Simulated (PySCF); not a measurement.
**Two-component Hartree-Fock for Sg⁶¹⁺ (seaborgium, charge +61)**

Start: [Kr] 4d9; 4d3/2 filled at m_j = -3/2, -1/2, +1/2, +3/2; 4d5/2 filled at m_j = -3/2, -1/2, +1/2, +3/2, +5/2. Calculated with PySCF 2.14 in an uncontracted even-tempered set (16 s from 11 bohr⁻², ratio 2.8; 14 p from 14 bohr⁻², ratio 2.8; 9 d from 14 bohr⁻², ratio 2.8; 3 f from 59 bohr⁻², ratio 3): generalised Hartree-Fock with the X2C-1e Hamiltonian and a Gaussian nucleus; one run each with spin-orbit coupling (SO) switched off, then screened by Boettger's factors.

```json
{"spinor shell": "1s1/2", "electrons": "2", "ε, spin-free (eV)": "-169397.9", "ε, screened SO (eV)": "-169191.1", "weight of nominal j (screened SO)": "1.000", "rms radius, screened SO (bohr)": "0.0120"}
{"spinor shell": "2s1/2", "electrons": "2", "ε, spin-free (eV)": "-36511.1", "ε, screened SO (eV)": "-36444.3", "weight of nominal j (screened SO)": "1.000", "rms radius, screened SO (bohr)": "0.0492"}
{"spinor shell": "2p1/2", "electrons": "2", "ε, spin-free (eV)": "-29353.9", "ε, screened SO (eV)": "-35421.3", "weight of nominal j (screened SO)": "1.000", "rms radius, screened SO (bohr)": "0.0405"}
{"spinor shell": "3s1/2", "electrons": "2", "ε, spin-free (eV)": "-12179.4", "ε, screened SO (eV)": "-12157.1", "weight of nominal j (screened SO)": "1.000", "rms radius, screened SO (bohr)": "0.126"}
{"spinor shell": "3p1/2", "electrons": "2", "ε, spin-free (eV)": "-10214.9", "ε, screened SO (eV)": "-11691.6", "weight of nominal j (screened SO)": "1.000", "rms radius, screened SO (bohr)": "0.118"}
{"spinor shell": "3p3/2", "electrons": "4", "ε, spin-free (eV)": "-10214.9", "ε, screened SO (eV)": "-9733.9", "weight of nominal j (screened SO)": "1.000", "rms radius, screened SO (bohr)": "0.140"}
{"spinor shell": "3d3/2", "electrons": "4", "ε, spin-free (eV)": "-8843.0", "ε, screened SO (eV)": "-9053.5", "weight of nominal j (screened SO)": "1.000", "rms radius, screened SO (bohr)": "0.120"}
{"spinor shell": "3d5/2", "electrons": "6", "ε, spin-free (eV)": "-8843.0", "ε, screened SO (eV)": "-8690.9", "weight of nominal j (screened SO)": "1.000", "rms radius, screened SO (bohr)": "0.125"}
{"spinor shell": "4s1/2", "electrons": "2", "ε, spin-free (eV)": "-5473.7", "ε, screened SO (eV)": "-5465.9", "weight of nominal j (screened SO)": "1.000", "rms radius, screened SO (bohr)": "0.261"}
{"spinor shell": "4p1/2", "electrons": "2", "ε, spin-free (eV)": "-4766.8", "ε, screened SO (eV)": "-5259.1", "weight of nominal j (screened SO)": "1.000", "rms radius, screened SO (bohr)": "0.256"}
{"spinor shell": "4p3/2", "electrons": "4", "ε, spin-free (eV)": "-4766.8", "ε, screened SO (eV)": "-4603.2", "weight of nominal j (screened SO)": "1.000", "rms radius, screened SO (bohr)": "0.296"}
{"spinor shell": "4d3/2", "electrons": "4", "ε, spin-free (eV)": "-4232.8", "ε, screened SO (eV)": "-4302.7", "weight of nominal j (screened SO)": "1.000", "rms radius, screened SO (bohr)": "0.277"}
{"spinor shell": "4d5/2", "electrons": "5", "ε, spin-free (eV)": "-4232.8", "ε, screened SO (eV)": "-4181.6", "weight of nominal j (screened SO)": "1.000", "rms radius, screened SO (bohr)": "0.286"}
```

Where does 2p3/2 lie, and what is the 2p spin-orbit splitting (screened SO)?

At -27471.4 eV, 7949.9 eV above 2p1/2.

```tsv
quantity	spin-free	screened SO
E (hartree)	-37524.54220	-37765.25159
M_J	5/2	5/2
⟨J²⟩	8.750	8.750
⟨L²⟩	6.000	6.474
⟨S²⟩	0.750	1.225
```

Each row is a mean over spinors that exchange with the open shell spreads, by up to 22.233 eV (4p3/2).

Breit and QED terms are absent; they matter most for the inner s and p1/2 levels.

Densities and radii are taken from the X2C orbitals without a picture-change correction, which distorts them close to the nucleus.

Without spin-orbit coupling the j labels of p, d and f shells carry no meaning; the spin-free column gives the mean over the occupied spinors of each nl shell.
